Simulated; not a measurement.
Reactions of C2H5BSeSi (`C#CB[SiH2][SeH]`).

Gas-phase electronic energies from the program, PBE0-D4/def2-TZVP geometries. CBS: MP2 limit from def2 TZ/QZ plus the TZ coupled-cluster correction, frozen cores. This one scheme is used for every species. Functionals use def2-TZVPP. For Se outer-core shells are correlated without core-valence functions, which leaves a few kJ/mol of doubt a bond. Scalar relativity is left out up to krypton. Each species was taken in one conformer, which may not be the lowest. Close contacts that the SMILES don't draw, and that count in the energies: Se···B 2.28 Å in `C#CB[SiH2][SeH]`.

| reaction | ωB97X-V (kJ/mol) | ωB97M-V (kJ/mol) | B2PLYP (kJ/mol) | CCSD(T)/CBS(def2) (kJ/mol) |
| --- | --- | --- | --- | --- |
| `C#CB[SiH2][SeH]` + NH₃ → `NB[SiH2][SeH]` + `C#C` | -91 | -87 | -88 | -84 |
| `C#CB[SiH2][SeH]` + `O=C(O)O` → `C#CBO` + `O=C(O)[SiH2][SeH]` | -129 | -131 | -139 | -135 |
| `C#CB[SiH2][SeH]` + `OPO` → `OP[SiH2][SeH]` + `C#CBO` | -122 | -118 | -124 | -120 |
| `C#CB[SiH2][SeH]` + H₂S → `SB[SiH2][SeH]` + `C#C` | -47 | -42 | -43 | -44 |
| `C#CB[SiH2][SeH]` + `C=N` → `C#CBN=C` + `[SiH3][SeH]` | -117 | -117 | -126 | -111 |
| `C#CB[SiH2][SeH]` + H₂S → `S[SiH2][SeH]` + `BC#C` | -69 | -66 | -71 | -65 |
| `C#CB[SiH2][SeH]` + NH₃ → `C#CBN` + `[SiH3][SeH]` | -153 | -151 | -157 | -145 |
| `C#CB[SiH2][SeH]` + H₂O → `O[SiH2][SeH]` + `BC#C` | -107 | -105 | -113 | -98 |
| `C#CB[SiH2][SeH]` + H–F → `C#CBF` + `[SiH3][SeH]` | -155 | -151 | -160 | -141 |
| `C#CB[SiH2][SeH]` + H–F → `F[SiH2][SeH]` + `BC#C` | -150 | -146 | -155 | -139 |

Largest T1 diagnostic: 0.016, for `C#CBN=C`.

Wall-clock times of runs on species here (2 to 10 atoms): PBE0-D4/def2-TZVPP single point (22 runs), 0.15 to 4.7 s each; wB97X-V/def2-TZVPP single point (22 runs), 0.4 to 10 s each; PBE0-D4/def2-TZVP relaxation (22 runs), 0.6 s to 2.8 min each; PBE0-D4/def2-TZVP vibrational analysis (19 runs), 0.8 s to 3.9 min each. They ran on 2 to 4 threads of various AMD EPYC, Arm Neoverse and Intel Xeon processors (where recorded). Some hosts were shared, and the program was a development build.
